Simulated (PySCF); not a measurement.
Mean polarisability (bohr³) of eight compounds of closed-shell metals: PBE beside M06-2X, computed with PySCF for isolated molecules in the bases named; differences from unrounded values. The eight are the first of their class met in an unordered collection, after screening for sound electronic states; none was chosen by its value. Each molecule has one DFT geometry for both levels.

| molecule | basis | M06-2X | PBE | difference |
|---|---|---|---|---|
| CH3ClSZn, SMILES C[S][Zn][Cl] | def2-TZVP | 65.9 | 70.8 | 4.9 |
| CH₆GeZn, SMILES [CH3][Zn][GeH3] | def2-TZVPD | 77.7 | 83.3 | 5.6 |
| Al(All)(Cl)(H) (C₃H₆AlCl), SMILES C=C[CH2][AlH][Cl] | def2-TZVP | 73.3 | 76.8 | 3.5 |
| Ga(Cl)2(SiH3) (Cl2GaH3Si), SMILES [SiH3][Ga]([Cl])[Cl] | def2-TZVP | 81.5 | 86.4 | 4.9 |
| Al(H)(Me)(NCO) (C2H4AlNO), SMILES [CH3][AlH][N]=C=O | def2-TZVP | 57.2 | 60.6 | 3.4 |
| Al(All)(F)(OH) (C3H6AlFO), SMILES [OH][Al]([F])[CH2]C=C | def2-TZVP | 60.3 | 64.5 | 4.2 |
| Al(GeH3)2(H) (AlGe₂H₇), SMILES [GeH3][AlH][GeH3] | def2-TZVP | 102.3 | 105.7 | 3.4 |
| Al(Me)(vinyl)(OH) (C3H7AlO), SMILES C=[CH][Al]([CH3])[OH] | def2-TZVP | 62.9 | 66.7 | 3.7 |

PBE lies below M06-2X in 0 and above it in 8 of the eight; the mean signed difference is 4.2 and the largest 5.6 bohr³.
